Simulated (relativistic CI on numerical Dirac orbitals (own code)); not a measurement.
**Level scheme of Md42+**

These numbers are calculated, not measured: Dirac-Coulomb-Breit CI, KLI orbitals optimised for each configuration, model QED, unscaled Slater integrals (own radial code, finite nucleus).

Configurations in the expansion (outside the closed core [Ar] 3d10): 4s2 4p6 4d10 4f13, 4s2 4p6 4d9 4f14, 4s2 4p6 4d10 4f12 5s, 4s2 4p6 4d10 4f11 5s2, 4s2 4p6 4d10 4f12 5p, 4s2 4p5 4d10 4f14, 4s2 4p6 4d10 4f11 5s 5p, 4s2 4p6 4d10 4f12 5d, 4s2 4p6 4d10 4f11 5p2, 4s2 4p6 4d9 4f13 5s, 4s2 4p6 4d10 4f11 5s 5d, 4s2 4p6 4d9 4f12 5s2, 4s 4p6 4d10 4f14, 4s2 4p6 4d10 4f12 5f, 4s2 4p6 4d8 4f14 5s, 4s2 4p6 4d10 4f11 5p 5d, 4s2 4p6 4d9 4f12 5s 5p, 4s2 4p6 4d9 4f13 5p, 4s2 4p6 4d10 4f12 6s, 4s2 4p6 4d8 4f14 5p, 4s2 4p6 4d10 4f12 5g, 4s2 4p6 4d10 4f11 5d2, 4s2 4p6 4d9 4f12 5p2, 4s2 4p6 4d10 4f12 6p, 4s2 4p6 4d8 4f13 5s2, 4s2 4p6 4d9 4f13 5d, 4s2 4p5 4d10 4f12 5s2, 4s2 4p6 4d8 4f14 5d, 4s2 4p6 4d10 4f12 6d, 4s2 4p5 4d10 4f13 5s, 4s2 4p5 4d9 4f14 5s, 4s2 4p6 4d10 4f12 7s, 4s2 4p6 4d9 4f13 6s, 4p6 4d10 4f14 5s. Levels of other configurations are missing.

The lowest level is 4s2 4p6 4d10 4f13 2F°_7/2, with 100 % of that term; Hund's rules for 4s2 4p6 4d10 4f13 give 2F° with J = 7/2, in agreement.

| No. | Configuration | Term | J | E (eV) | % | Landé g | jj configuration (%) |
| --- | --- | --- | --- | --- | --- | --- | --- |
| 1 | 4s2 4p6 4d10 4f13 | 2F° | 7/2 | 0.000 | 100 | 1.136 | 4f7/2^7 (100) |
| 2 | 4s2 4p6 4d10 4f13 | 2F° | 5/2 | 20.695 | 100 | 0.849 | 4f5/2^5 4f7/2^8 (100) |
| 3 | 4f12(3H) 5s | 4H | 13/2 | 290.255 | 94 | 1.215 | 4f7/2^6 5s (98) |
| 4 | 4f12(3H) 5s | 2H | 11/2 | 292.099 | 62 | 1.086 | 4f7/2^6 5s (98) |
| 5 | 4f12(3F) 5s | 4F | 9/2 | 292.346 | 62 | 1.237 | 4f7/2^6 5s (100) |
| 6 | 4f12(3F) 5s | 2F | 7/2 | 293.515 | 40 | 1.034 | 4f7/2^6 5s (100) |
| 7 | 4f12(1D) 5s | 2D | 5/2 | 299.484 | 52 | 1.258 | 4f7/2^6 5s (98) |
| 8 | 4f12(1D) 5s | 2D | 3/2 | 299.773 | 53 | 0.841 | 4f7/2^6 5s (96) |
| 9 | 4f12(3P) 5s | 4P | 1/2 | 310.479 | 46 | 2.103 | 4f7/2^6 5s (96) |
| 10 | 4f12(3H) 5s | 4H | 9/2 | 310.971 | 74 | 0.966 | 4f5/2^5 4f7/2^7 5s (100) |
| 11 | 4f12(3H) 5s | 4H | 11/2 | 311.000 | 67 | 1.112 | 4f5/2^5 4f7/2^7 5s (99) |
| 12 | 4f12(3F) 5s | 4F | 7/2 | 312.797 | 62 | 1.064 | 4f5/2^5 4f7/2^7 5s (100) |
| 13 | 4f12(1G) 5s | 2G | 9/2 | 313.379 | 38 | 1.111 | 4f5/2^5 4f7/2^7 5s (100) |
| 14 | 4f12(3F) 5s | 4F | 5/2 | 314.052 | 65 | 0.974 | 4f5/2^5 4f7/2^7 5s (99) |
| 15 | 4f12(3F) 5s | 2F | 7/2 | 314.363 | 56 | 1.065 | 4f5/2^5 4f7/2^7 5s (99) |
| 16 | 4f12(3P) 5s | 4P | 5/2 | 319.761 | 55 | 1.290 | 4f5/2^5 4f7/2^7 5s (97) |
| 17 | 4f12(3F) 5s | 4F | 3/2 | 320.158 | 39 | 1.064 | 4f5/2^5 4f7/2^7 5s (93) |
| 18 | 4f12(1I) 5s | 2I | 13/2 | 321.568 | 94 | 1.079 | 4f5/2^5 4f7/2^7 5s (98) |
| 19 | 4f12(1I) 5s | 2I | 11/2 | 321.686 | 93 | 0.927 | 4f5/2^5 4f7/2^7 5s (98) |
| 20 | 4f12(3P) 5s | 4P | 3/2 | 323.754 | 66 | 1.568 | 4f5/2^5 4f7/2^7 5s (99) |
| 21 | 4f12(3P) 5s | 2P | 1/2 | 325.073 | 70 | 1.256 | 4f5/2^5 4f7/2^7 5s (99) |
| 22 | 4f12(3H) 5s | 4H | 7/2 | 332.305 | 67 | 0.744 | 4f5/2^4 4f7/2^8 5s (99) |
| 23 | 4f12(3H) 5s | 2H | 9/2 | 333.484 | 47 | 0.981 | 4f5/2^4 4f7/2^8 5s (99) |
| 24 | 4f12(1D) 5s | 2D | 3/2 | 338.808 | 46 | 0.765 | 4f5/2^4 4f7/2^8 5s (95) |
| 25 | 4f12(1D) 5s | 2D | 5/2 | 339.019 | 45 | 1.138 | 4f5/2^4 4f7/2^8 5s (97) |
| 26 | 4f12(1S) 5s | 2S | 1/2 | 353.343 | 61 | 1.960 | 4f5/2^4 4f7/2^8 5s (96) |
| 27 | 4f12(3H) 5p | 4G° | 11/2 | 379.266 | 57 | 1.190 | 4f7/2^6 5p1/2 (98) |
| 28 | 4f12(3H) 5p | 2I° | 13/2 | 380.443 | 43 | 1.111 | 4f7/2^6 5p1/2 (98) |
| 29 | 4f12(1G) 5p | 2F° | 7/2 | 381.273 | 32 | 1.189 | 4f7/2^6 5p1/2 (100) |
| 30 | 4f12(3F) 5p | 2G° | 9/2 | 382.087 | 36 | 1.084 | 4f7/2^6 5p1/2 (100) |
| 31 | 4f12(1D) 5p | 2D° | 3/2 | 388.177 | 37 | 1.127 | 4f7/2^6 5p1/2 (98) |
| 32 | 4f12(1D) 5p | 2F° | 5/2 | 388.623 | 46 | 0.980 | 4f7/2^6 5p1/2 (98) |
| 33 | 4f12(1S) 5p | 2P° | 1/2 | 399.301 | 53 | 0.664 | 4f7/2^6 5p1/2 (96) |
| 34 | 4f12(3H) 5p | 4I° | 11/2 | 399.933 | 52 | 0.991 | 4f5/2^5 4f7/2^7 5p1/2 (100) |
| 35 | 4f12(3H) 5p | 4G° | 9/2 | 400.100 | 32 | 1.044 | 4f5/2^5 4f7/2^7 5p1/2 (100) |
| 36 | 4f12(3F) 5p | 4G° | 7/2 | 401.808 | 30 | 1.029 | 4f5/2^5 4f7/2^7 5p1/2 (100) |
| 37 | 4f12(1G) 5p | 2H° | 9/2 | 402.668 | 34 | 1.006 | 4f5/2^5 4f7/2^7 5p1/2 (100) |
| 38 | 4f12(3F) 5p | 4F° | 5/2 | 402.770 | 40 | 1.119 | 4f5/2^5 4f7/2^7 5p1/2 (100) |
| 39 | 4f12(3F) 5p | 2F° | 7/2 | 403.807 | 31 | 1.060 | 4f5/2^5 4f7/2^7 5p1/2 (100) |
| 40 | 4f12(3P) 5p | 4P° | 3/2 | 408.471 | 26 | 1.207 | 4f5/2^5 4f7/2^7 5p1/2 (95) |
| 41 | 4f12(3P) 5p | 2D° | 5/2 | 409.389 | 27 | 1.063 | 4f5/2^5 4f7/2^7 5p1/2 (95) |
| 42 | 4f12(1I) 5p | 2K° | 13/2 | 410.396 | 69 | 0.974 | 4f5/2^5 4f7/2^7 5p1/2 (98) |
| 43 | 4f12(1I) 5p | 2H° | 11/2 | 411.070 | 61 | 1.035 | 4f5/2^5 4f7/2^7 5p1/2 (98) |
| 44 | 4f12(3P) 5p | 4P° | 1/2 | 412.021 | 52 | 1.791 | 4f5/2^5 4f7/2^7 5p1/2 (100) |
| 45 | 4f12(3P) 5p | 4D° | 3/2 | 413.837 | 47 | 1.252 | 4f5/2^5 4f7/2^7 5p1/2 (100) |
| 46 | 4f12(3H) 5p | 4I° | 9/2 | 421.372 | 50 | 0.839 | 4f5/2^4 4f7/2^8 5p1/2 (99) |
| 47 | 4f12(3H) 5p | 2G° | 7/2 | 423.647 | 42 | 0.887 | 4f5/2^4 4f7/2^8 5p1/2 (99) |
| 48 | 4f12(1D) 5p | 2F° | 5/2 | 427.872 | 44 | 0.891 | 4f5/2^4 4f7/2^8 5p1/2 (96) |
| 49 | 4f12(1D) 5p | 2D° | 3/2 | 429.106 | 40 | 0.989 | 4f5/2^4 4f7/2^8 5p1/2 (97) |
| 50 | 4s2 4p6 4d9 4f14 | 2D | 5/2 | 430.974 | 100 | 1.192 | 4d5/2^5 (100) |
| 51 | 4f12(1S) 5p | 2P° | 1/2 | 442.732 | 69 | 0.659 | 4f5/2^4 4f7/2^8 5p1/2 (96) |
| 52 | 4s2 4p6 4d9 4f14 | 2D | 3/2 | 505.104 | 100 | 0.791 | 4d3/2^3 4d5/2^6 (100) |
| 53 | 4f12(3H) 5p | 4I° | 15/2 | 523.720 | 94 | 1.185 | 4f7/2^6 5p3/2 (98) |
| 54 | 4f12(3H) 5p | 2G° | 9/2 | 524.962 | 62 | 1.111 | 4f7/2^6 5p3/2 (98) |
| 55 | 4f12(3F) 5p | 4G° | 11/2 | 525.112 | 47 | 1.167 | 4f7/2^6 5p3/2 (98) |
| 56 | 4f12(1G) 5p | 2G° | 9/2 | 527.026 | 45 | 1.169 | 4f7/2^6 5p3/2 (100) |
| 57 | 4f12(3H) 5p | 4H° | 13/2 | 527.332 | 66 | 1.170 | 4f7/2^6 5p3/2 (98) |
| 58 | 4f12(3F) 5p | 2F° | 7/2 | 527.362 | 48 | 1.147 | 4f7/2^6 5p3/2 (99) |
| 59 | 4f12(1G) 5p | 2F° | 5/2 | 527.914 | 40 | 1.032 | 4f7/2^6 5p3/2 (99) |
| 60 | 4f12(3F) 5p | 4G° | 11/2 | 529.002 | 46 | 1.164 | 4f7/2^6 5p3/2 (98) |
| 61 | 4f12(1D) 5p | 2D° | 5/2 | 532.714 | 50 | 1.163 | 4f7/2^6 5p3/2 (98) |
| 62 | 4f12(1D) 5p | 2P° | 3/2 | 534.003 | 44 | 1.131 | 4f7/2^6 5p3/2 (96) |
| 63 | 4f12(1D) 5p | 2F° | 7/2 | 535.785 | 51 | 1.167 | 4f7/2^6 5p3/2 (97) |
| 64 | 4f12(1D) 5p | 2P° | 1/2 | 536.530 | 59 | 0.737 | 4f7/2^6 5p3/2 (97) |
| 65 | 4f12(3H) 5p | 4G° | 7/2 | 543.543 | 57 | 0.996 | 4f5/2^5 4f7/2^7 5p3/2 (99) |
| 66 | 4f12(3H) 5p | 4I° | 13/2 | 544.376 | 69 | 1.097 | 4f5/2^5 4f7/2^7 5p3/2 (100) |
| 67 | 4f12(3H) 5p | 4G° | 9/2 | 545.118 | 42 | 1.060 | 4f5/2^5 4f7/2^7 5p3/2 (99) |
| 68 | 4f12(1S) 5p | 2P° | 3/2 | 546.115 | 38 | 1.336 | 4f7/2^6 5p3/2 (96) |
| 69 | 4f12(3H) 5p | 4H° | 11/2 | 546.968 | 38 | 1.102 | 4f5/2^5 4f7/2^7 5p3/2 (99) |
| 70 | 4f12(3H) 5p | 4G° | 5/2 | 547.295 | 26 | 1.019 | 4f5/2^5 4f7/2^7 5p3/2 (97) |

Energies count from the lowest computed level; ° marks odd parity. Percentages are summed over parent terms; the parents shown are those of the largest component, closed shells are left out there. Filled j subshells are mostly left out of the jj labels.

The mean weight of the leading LS term, summed over parents, in these 70 levels is 55 %, and that of the leading jj configuration (from the same eigenvectors) 98 %, so jj coupling describes them better and the LS labels are nominal.

At this charge energies of transitions that change n are usually good to better than 1 %, and those within a shell (Δn = 0) to a few per cent.

LS names give the leading component of a level, which can be under half, so a name can repeat, a term be missing and a line seem to break the LS rules.

The calculation behind this took 19 s (wall time) on one thread (processor not recorded).
